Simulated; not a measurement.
Reactions of `B[SiH](N)F`.

Isolated molecules relaxed with PBE0-D4/def2-TZVP; ΔE leaves out vibrations. CCSD(T)/CBS adds triple-zeta CCSD(T) − MP2 to the extrapolated MP2 energy (def2 sets, frozen cores). This one scheme is used for every species. Functionals use def2-TZVPP. B3LYP here is the variant with VWN-RPA as its local correlation; programs differ in this. def2 core potentials past Kr. For Br, In, Se, Sn outer-core shells are correlated without core-valence functions, which leaves a few kJ/mol of doubt a bond. Scalar relativity is left out up to krypton. One conformer a species, not always the lowest. Close contacts that the SMILES don't draw, and that count in the energies: S···B 2.09 Å in `B[SiH](F)[S][InH2]`.

| reaction | B3LYP-D4 (kJ/mol) | B2PLYP (kJ/mol) | CCSD/CBS(def2) (kJ/mol) | HF/CBS(def2) (kJ/mol) |
| --- | --- | --- | --- | --- |
| `B[SiH](N)F` + `[OH][SnH3]` → `N[SiH](F)[O][SnH3]` + BH₃ | -163 | -164 | -169 | -185 |
| `B[SiH](N)F` + `N=C=N` → `BN=C=N` + `N[SiH2]F` | -153 | -154 | -143 | -153 |
| `B[SiH](N)F` + `SC[SiH2]S` → `N[SiH](F)S` + `B[SiH2]CS` | -4 | -7 | -7 | -11 |
| `B[SiH](N)F` + `CC=O` → `BCC=O` + `N[SiH2]F` | -34 | -37 | -35 | -38 |
| `B[SiH](N)F` + `BNCC=C` → `BN(B)CC=C` + `N[SiH2]F` | -127 | -128 | -127 | -129 |
| `B[SiH](N)F` + H₂Se → `N[SiH](F)[SeH]` + BH₃ | -82 | -84 | -86 | -89 |
| `B[SiH](N)F` + `ClBBr` → `N[SiH](F)BCl` + `BBr` | -12 | -11 | -12 | -11 |
| `B[SiH](N)F` + H–F → `B[SiH](F)F` + NH₃ | -77 | -81 | -78 | -95 |
| `B[SiH](N)F` + `[SH][InH2]` → `B[SiH](F)[S][InH2]` + NH₃ | -25 | -25 | -33 | 52 |
| `B[SiH](N)F` + `OCF` → `N[SiH](F)OCF` + BH₃ | -132 | -135 | -135 | -154 |

Question: Give the CCSD(T)/CBS values in the same order. (An estimate is asked.)

Answer: Computed: -167, -144, -6, -36, -129, -87, -12, -75, -49, -134 kJ/mol.

Largest T1 diagnostic: 0.017, for `N=C=N`.

Wall times of runs on species here (2 to 15 atoms): PBE0-D4/def2-TZVPP single point (26 runs), 0.15 to 6.5 s each on 2 to 4 threads; B3LYP-D4/def2-TZVPP single point (26 runs), 0.25 to 9.5 s each on 2 to 4 threads; CCSD(T)/def2-TZVPP single point (26 runs), 0.25 s to 12 min each on 2 to 4 threads, plus one NVIDIA H100 GPU for one of the runs; PBE0-D4/def2-TZVP vibrational analysis (23 runs), 1.2 s to 3.9 min each on 2 to 4 threads. They ran on various AMD EPYC, Arm Neoverse and Intel Xeon processors (where recorded). Some hosts and some GPUs were shared, so the times are rough. The program was a development build.
